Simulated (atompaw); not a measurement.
# mendelevium: PAW (atompaw) pseudisation with PBEsol, scalar-relativistic reference atom.

Md, PAW, made with atompaw 4.2.0.5 (PBEsol, scalar-relativistic). Core [Xe] 4f14 5d10, reference 5f13 6s2 6p6 6d0 7s0.5 7p0 (charge +1.5). Waves: 6s (bound): rc 1.75 bohr; 7s (bound): rc 3.00 bohr; 6p (bound): rc 2.65 bohr; 7p (bound, empty): rc 3.00 bohr; 6d (bound, empty): rc 3.00 bohr; 6d channel at -0.3 Ry: rc 3.00 bohr; 5f (bound): rc 1.05 bohr; 5f channel at -0.8 Ry: rc 1.05 bohr. Local part: troulliermartins scheme with l = 4 at 0 Ry, radius 2.70 bohr. Core correction: smooth core density matched at 2.80 bohr. Augmentation charge: gaussian compensation charge, radius 2.26 bohr; PAW radius 3.00 bohr; waves and projectors: custom rrkj vanderbiltortho.

Problem. Does the generator finish with these settings?

Solution. Yes, a potential is produced.

Problem. Estimate the cutoffs (Ry, on a coarse ladder) from which the occupation-weighted sum of valence levels, in a spherical-Bessel basis at the reference potential, stays within 10 and 1 mRy of its value at 400 Ry.

Solution. 200 Ry and 300 Ry.

Problem. Does the potential have ghost states?

Solution. No extra level below or beside the all-electron valence levels (s, p, d, f tested).

Problem. Is the overlap operator S = 1 + Σ q|β⟩⟨β| positive definite (Bessel basis up to 400 Ry)?

Solution. Yes: its lowest eigenvalue is 0.30 (s channel).

Problem. Which valence shell sets the plane-wave cutoff?

Solution. 5f: its level needs 180 Ry to come within 1 mRy, against 18 Ry for 6s.

Time and hardware: the atompaw run behind this took 14 s (wall time) on one thread (processor not recorded).
